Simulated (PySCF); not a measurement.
# Tl(CH3)2I at several levels of theory

Computed with PySCF 2.14.0 (density fitting, no spin-orbit coupling) at the geometry relaxed with PBE0:

```xyz
10
Tl(CH3)2I (singlet)
Tl    0.6354    1.1011   -0.3401
C     2.7420    0.5401   -0.4300
H     3.0776    0.6241   -1.4730
H     3.3330    1.2148    0.2037
H     2.8253   -0.4973   -0.0856
C    -0.9045    2.6443   -0.4300
H    -0.9997    2.9768   -1.4730
H    -1.8444    2.1972   -0.0857
H    -0.6161    3.4935    0.2037
I    -0.7631   -1.3225    0.0612
```

```tsv
level	basis	state	HOMO (eV)	gap (eV)	charge on Tl1 (e)	dipole about the centre of mass (D)	largest force component (eV/Å)
PBE0	Tl def2-SVP with ECP60, C def2-SVP, H def2-SVP, I def2-SVP with ECP28	singlet	-6.49	5.11	0.42	5.09	0.02
BP86	the same	singlet	-5.48	3.37	0.32	4.84	0.28
revPBE	the same	singlet	-5.33	3.40	0.33	4.83	0.27
TPSS	the same	singlet	-5.47	3.55	0.36	4.96	0.29
PBE0	Tl def2-TZVP with ECP60, C def2-TZVP, H def2-TZVP, I def2-TZVP with ECP28	singlet	-6.60	5.17	0.69	5.09	0.30
PBE0	Tl x2c-SVPall, C x2c-SVPall, H x2c-SVPall, I x2c-SVPall	singlet	-6.41	5.09	0.57	4.91	0.20
```

Charges are Mulliken's, which hang on the basis. The relaxation used the grid (50, 194), these runs (75, 302) or, all-electron (x2c bases, spin-free X2C Hamiltonian), (99, 590).

Task: What does PBE with Tl def2-SVP with ECP60, C def2-SVP, H def2-SVP, I def2-SVP with ECP28 give here?

Result: state singlet, HOMO (eV) -5.38, gap (eV) 3.35, charge on Tl1 (e) 0.31, dipole about the centre of mass (D) 4.78, largest force component (eV/Å) 0.25. Time: 8.6 s on 2 threads of Arm Neoverse V1 (shared host), from an already converged density.

In the first row's basis the gap widens with exact exchange: 3.4 to 3.6 eV for PBE, BP86, revPBE, TPSS (none); 5.1 eV for PBE0 (a fixed share).

No frequency check is given that shows the relaxed geometry to be a minimum.
